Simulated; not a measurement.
Species: Hs III. Configuration: [Rn] 5f14 6d5 7s1 (the NIST ground configuration). All-electron calculation, Dirac Kohn-Sham, exchange-only LDA, spin-unpolarised, spherical densities, finite nucleus; open shells are shared between the two j in proportion to 2j + 1; Fermi nuclear charge, rms radius 5.97 fm. Program: a radial shooting solver on a logarithmic mesh with Libxc functionals.

Normalised radial functions P(r) = r R(r) (large component), r in bohr:

r,6d3/2
0.00103,0.0001
0.001419,0.0001
0.001954,0.0003
0.002713,0.0006
0.003736,0.0011
0.005145,0.0023
0.007085,0.0046
0.009757,0.0095
0.01344,0.0190
0.0185,0.0371
0.02548,0.0683
0.03509,0.1152
0.04833,0.1692
0.06655,0.1977
0.09239,0.1408
0.1272,-0.0321
0.1752,-0.2298
0.2413,-0.2294
0.3323,0.0716
0.4576,0.3789
0.6302,0.2579
0.8678,-0.2609
1.195,-0.7238
1.646,-0.8221
2.285,-0.6022
3.146,-0.3037
4.333,-0.0977
5.967,-0.0173
8.217,-0.0014
11.32,0.0000

6d3/2: eigenvalue -23.301 eV, 3 radial nodes at r = 0.121, 0.313, 0.750 bohr, <r> = 1.84 bohr, 90 % of the charge inside 2.76 bohr.

Time and hardware: the run behind this took 0.29 s of wall time on one thread (processor not recorded).
